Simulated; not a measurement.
Consider the isomerisation: `F[SiH2][CH2][GeH3]` → `F[CH]([SiH3])[GeH3]`.

Isolated molecules relaxed with PBE0-D4/def2-TZVP; ΔE leaves out vibrations. CCSD(T)/CBS is the MP2 limit (def2-TZVPP, def2-QZVPP) plus CCSD(T) − MP2 in def2-TZVPP, frozen cores. For Ge outer-core shells are correlated without core-valence functions, which leaves a few kJ/mol of doubt a bond. Scalar relativity is left out up to krypton. Each species was taken in one conformer, which may not be the lowest.

```json
{"species": "`F[SiH2][CH2][GeH3]`", "CCSD(T)/CBS(def2) energy (Eh)": "-2507.31330"}
{"species": "`F[CH]([SiH3])[GeH3]`", "CCSD(T)/CBS(def2) energy (Eh)": "-2507.21028"}
```

Work out ΔE.

ΔE = (-2507.21028) − (-2507.31330) = 0.10302 Eh = +270.5 kJ/mol.

Largest T1 diagnostic among the species: 0.012.

From PBE to PBE0 (25 % exact exchange), in def2-TZVPP and without D4, ΔE moves by +11.7 kJ/mol.

Wall times of runs on species here: CCSD(T)/def2-TZVPP single point (2 runs), 1.8 to 3.6 min each. They ran on 4 threads of Arm Neoverse V1 (where recorded). Some shared hosts; development build.
